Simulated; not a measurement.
Polarisabilities and homonuclear dispersion coefficients (atomic units). All-electron calculation, non-relativistic Kohn-Sham, exchange-only LDA, spin-polarised, spherical densities, point nucleus; open shells are filled with parallel spins first (spin-orbit coupling, left out, can overturn this in heavy ions). Program: a radial shooting solver on a logarithmic mesh with Libxc functionals. Response by self-consistent Sternheimer equations with the Hartree and adiabatic exchange-only LDA kernel. For heavy and open-shell atoms this level of theory can miss by tens of per cent. "Uncoupled" leaves out the induced potential. Quadrupole and octupole values are given only where no p, d or f shell is open. The Sternheimer factor gamma scales a distant field gradient at the nucleus by 1 - gamma.

species      configuration  alpha1 (bohr^3)  alpha1, uncoupled  alpha2 (bohr^5)  alpha3 (bohr^7)     C6      C8  Sternheimer gamma  recommended alpha1
Tc2+              [Kr] 4d5            9.362              13.35                -                -  50.62       -                  -                   -
Bh       [Rn] 5f14 6d5 7s2            144.1              269.0                -                -   1974       -                  -            38 +/- 4
Rb                [Kr] 5s1            351.0              430.2            10350           404600   5341  894900              -10.9       319.8 +/- 0.3
Ac            [Rn] 6d1 7s2            282.2              596.7                -                -   5870       -                  -          203 +/- 12
Mo2+              [Kr] 4d4            10.66              14.94                -                -  57.23       -                  -                   -
Pr2+              [Xe] 4f3            11.42              23.24                -                -  71.53       -                  -                   -
Hs       [Rn] 5f14 6d6 7s2            114.1              231.0                -                -   1535       -                  -            36 +/- 4

Recommended values: Schwerdtfeger and Nagle, table of static dipole polarisabilities (2023 update), measured or computed.

Beside tabulated values, note that relativity, absent from the non-relativistic runs, is large for the heavy elements.

Run times: 7 timed runs behind this needed 2 to 7.7 s of wall time each (median 5.1 s), on one thread (processor not recorded).
